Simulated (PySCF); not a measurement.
Compound: o-ethyltoluene, C9H12.
Numbering: `[CH3:1][CH2:2][c:3]1[cH:4][cH:5][cH:6][cH:7][c:8]1[CH3:9]` (hydrogens: H10, H11, H12 on C1; H13, H14 on C2; H15 on C4; H16 on C5; H17 on C6; H18 on C7; H19, H20, H21 on C9)

Computed with PySCF at PBE0/pcSseg-1, non-relativistic, on one gas-phase PBE0-D3(BJ)/def2-SVP geometry that isn't relaxed in the solvent. The solvent is an IEF-PCM continuum (Bondi radii, 1.10 Å for H, scaled by 1.2). Specific hydrogen bonds and non-electrostatic terms are outside this model.

Gas phase at PBE0/pcSseg-1: HOMO -6.80 eV, LUMO -0.09 eV, dipole 0.66 D.

Problem. What does the continuum do to the energy, the frontier levels and the dipole at PBE0/pcSseg-1 in chloroform and acetone?

Solution. 
| solvent | ε | E(solvent) − E(gas) (kcal/mol) | polarisation term (kcal/mol) | distortion of the solute (kcal/mol) | HOMO (eV) | LUMO (eV) | dipole (D) |
| --- | --- | --- | --- | --- | --- | --- | --- |
| chloroform | 4.711 | -2.28 | -2.48 | 0.20 | -6.84 | -0.13 | 0.90 |
| acetone | 20.49 | -3.17 | -3.57 | 0.40 | -6.88 | -0.16 | 0.99 |

The first energy column is the sum of the next two and covers electrostatics alone. From chloroform to acetone the lowering changes by a factor 1.39, Onsager's factor (ε − 1)/(2ε + 1) by 1.30 and ε itself by 4.3.

Problem. Which Hirshfeld charges (PBE0/pcSseg-1) respond most in acetone (means over atoms taken as equivalent)?

Solution. 
```json
{"atoms": "C6", "environment": "aromatic CH carbon", "gas (e)": "-0.057", "solvent (e)": "-0.066", "change": "-0.009"}
{"atoms": "C5", "environment": "aromatic CH carbon", "gas (e)": "-0.057", "solvent (e)": "-0.066", "change": "-0.009"}
{"atoms": "C7", "environment": "aromatic CH carbon", "gas (e)": "-0.058", "solvent (e)": "-0.065", "change": "-0.007"}
{"atoms": "C4", "environment": "aromatic CH carbon", "gas (e)": "-0.055", "solvent (e)": "-0.062", "change": "-0.007"}
{"atoms": "H15", "environment": "aromatic hydrogen", "gas (e)": "+0.045", "solvent (e)": "+0.051", "change": "+0.006"}
{"atoms": "H18", "environment": "aromatic hydrogen", "gas (e)": "+0.044", "solvent (e)": "+0.050", "change": "+0.006"}
{"atoms": "C8", "environment": "substituted aromatic carbon", "gas (e)": "+0.005", "solvent (e)": "0.000", "change": "-0.005"}
{"atoms": "C3", "environment": "substituted aromatic carbon", "gas (e)": "+0.005", "solvent (e)": "0.000", "change": "-0.005"}
```

Problem. Which Mayer bond orders change most in acetone?

Solution. 
| bond | length (Å) | gas | solvent | change |
| --- | --- | --- | --- | --- |
| C8–C3 | 1.410 | 1.364 | 1.354 | -0.010 |
| C5–C6 | 1.392 | 1.427 | 1.421 | -0.006 |
| C6–C7 | 1.393 | 1.440 | 1.435 | -0.005 |
| C8–C9 | 1.503 | 1.098 | 1.103 | +0.005 |
| C4–C5 | 1.393 | 1.433 | 1.429 | -0.004 |
| C7–C8 | 1.399 | 1.441 | 1.437 | -0.004 |
| C2–H14 | 1.101 | 0.932 | 0.928 | -0.004 |
| C9–H19 | 1.101 | 0.937 | 0.933 | -0.004 |

Shape of the structure used: `[CH3:1][CH2:2][c:3]1[cH:4][cH:5][cH:6][cH:7][c:8]1[CH3:9]`: C1–C2–C3–C4 -90°.

Cost: 3 timed runs behind this (PBE0/pcSseg-1 NMR shielding; inputs of 21 atoms) needed 38 to 56 s of wall time each, on one thread (processor not recorded).
